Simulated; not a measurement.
Relaxation of a periodic cell of 20 atoms, B₉HN₁₀ (surface hBN monolayer, adsorbate NH), to a largest force component of 0.03 eV/Å in at most 60 steps.

Level of theory: DFT PBE, scalar-relativistic, plane waves, PAW. Settings: cutoff 420 eV, k mesh 2x2x1, fermi-dirac smearing 0.05 eV, no spin polarisation.

```xyz
20
Lattice="7.5300 0.0000 0.0000 -3.7650 6.5212 0.0000 0.0000 0.0000 11.0000" Properties=species:S:1:pos:R:3:forces:R:3
B 0.000 0.000 1.000 0.09 0.07 -0.02
N 1.255 0.725 1.000 0.11 -0.27 0.06
B -1.255 2.174 1.000 0.55 0.40 -0.15
N 0.000 2.898 1.000 0.02 -1.95 -1.66
B -2.510 4.347 1.000 0.03 -0.13 -0.16
N -1.255 5.072 1.000 -2.98 0.65 -2.54
B 2.510 0.000 1.000 -0.08 0.30 0.06
N 3.765 0.725 1.000 0.09 0.20 -0.28
B 1.255 2.174 1.000 -0.64 0.27 -0.13
N 2.510 2.898 1.000 0.06 0.21 0.00
B 0.000 4.347 1.000 -0.50 -1.04 4.05
N 1.255 5.072 1.000 2.31 0.54 -1.46
B 5.020 0.000 1.000 -0.05 1.03 0.17
N 6.275 0.725 1.000 -0.26 -0.42 0.03
B 3.765 2.174 1.000 0.10 -0.09 -0.06
N 5.020 2.898 1.000 -0.15 0.01 0.03
B 2.510 4.347 1.000 0.68 -0.50 0.02
N 3.765 5.072 1.000 -0.23 0.02 0.09
N 0.047 4.826 2.520 0.47 1.58 1.50
H 0.139 4.785 3.550 0.39 -0.87 0.44
```

Question: Where does it end, and by what steps?

Answer: The forces met the threshold. Limits of this set-up: slab without dipole correction, open-shell adsorbate without spin. After 11 steps the energy has fallen by 3.279 eV; H20 moved furthest, 1.32 Å. Joined: N12–N19.

```csv
step,energy less start (eV),largest force component (eV/Å),accepted
0,0.0000,4.047,yes
1,-1.2126,2.120,yes
2,-1.7064,1.474,yes
3,-2.0695,1.871,yes
4,-2.5607,1.984,yes
5,-2.9753,1.604,yes
6,-3.1477,0.822,yes
7,-3.2252,0.578,yes
8,-3.2688,0.297,yes
9,-3.2765,0.137,yes
10,-3.2638,0.777,no
11,-3.2790,0.023,yes
```

```xyz
20
Lattice="7.5300 0.0000 0.0000 -3.7650 6.5212 0.0000 0.0000 0.0000 11.0000" Properties=species:S:1:pos:R:3
B -0.085 0.036 0.900
N 1.165 0.756 0.916
B -1.338 2.215 0.958
N -0.095 2.911 1.059
B -2.589 4.383 0.939
N -1.364 5.108 1.025
B 2.415 0.018 0.993
N 3.677 0.757 1.018
B 1.149 2.204 1.001
N 2.419 2.932 1.036
B -0.143 4.354 1.417
N 1.222 5.138 1.260
B 4.941 0.084 1.049
N 6.188 0.763 0.903
B 3.679 2.206 0.994
N 4.927 2.930 0.969
B 2.466 4.366 1.033
N 3.679 5.104 0.883
N 0.575 4.860 2.657
H 1.184 4.136 3.062
```

Run time: 25 s on 1 thread of AMD EPYC 9B45 (Zen 5) (shared host), peak memory 0.69 GiB.
